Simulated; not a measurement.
Isolated molecules relaxed with PBE0-D4/def2-TZVP; ΔE leaves out vibrations. CBS: MP2 limit from def2 TZ/QZ plus the TZ coupled-cluster correction, frozen cores. Functionals use def2-TZVPP. B3LYP here is the variant with VWN-RPA as its local correlation; programs differ in this. For Ga outer-core shells are correlated without core-valence functions, which leaves a few kJ/mol of doubt a bond. Scalar relativity is left out up to krypton. One conformer a species, not always the lowest.

Reaction (redistribution): `COB(C)OC` + `[F][Ga]([F])[SH]` → `COB(C)S` + `C[O][Ga]([F])[F]`

| level | ΔE (kJ/mol) |
| --- | --- |
| PBE0-D4 | 106.5 |
| r2SCAN | 104.7 |
| B3LYP | 109.1 |
| CCSD/CBS(def2) | 105.8 |

(1) What does CCSD(T)/CBS give? (Best estimate.)

Largest T1 diagnostic among the species: 0.014.

## Answers

(1) The calculation gave: +103.1 kJ/mol. The listed levels differ from it by 3.4, 1.6, 6.0, 2.7 kJ/mol.

From PBE to PBE0 (25 % exact exchange), in def2-TZVPP and without D4, ΔE moves by +5.0 kJ/mol. In def2-TZVPP, CCSD(T) changes the Hartree–Fock value by −15.8 kJ/mol (the triples alone add −2.7 kJ/mol) and MP2 changes it by −20.7 kJ/mol.

CCSD(T)/CBS has its own doubt, a few kJ/mol and more with outer-core shells, so smaller differences from it don't rank the levels.

Wall-clock times of runs on species here (5 to 15 atoms): PBE0-D4/def2-TZVPP single point (4 runs), 2.1 to 7 s each on 2 to 4 threads, plus one NVIDIA H100 GPU for one of the runs; PBE0-D4/def2-TZVP vibrational analysis (3 runs), 53 s to 5.2 min each on 2 to 4 threads. They ran on AMD EPYC 7R13 or AMD EPYC 9B14 (where recorded). Some hosts and some GPUs were shared, so the times are rough. The program was a development build.
